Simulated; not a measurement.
Results at the PBE0-D4/def2-TZVP geometry: size of the dipole moment (PBE/def2-TZVPP) 4.57 D; HOMO–LUMO gap (PBE0/def2-TZVPP) 7.19 eV; LUMO energy (PBE0/def2-TZVPP) -1.17 eV.

Each molecule was computed in one conformer, which needn't be the lowest.

Which molecule gave them?
A. `C[N](C)[Zr]([CH3])([CH3])[F]`
B. `C[O][Zr]([Cl])([N]=C=O)[O]C`
C. `C[N](C)[Zr]([CH3])([OH])[OH]`
D. `[OH][Zr]([OH])([SH])[Cl]`

B. The others give `[OH][Zr]([OH])([SH])[Cl]`: 3.72, 6.37, -1.08; `C[N](C)[Zr]([CH3])([CH3])[F]`: 2.28, 5.86, -0.82; `C[N](C)[Zr]([CH3])([OH])[OH]`: 2.00, 6.17, -0.04.

Wall-clock times of runs on species here: PBE0-D4/def2-TZVP relaxation (4 runs), 40 s to 4.2 min each. They ran on one NVIDIA H100 GPU, with 2 threads of AMD EPYC 7R13 (where recorded). Some shared hosts and GPUs; development build.
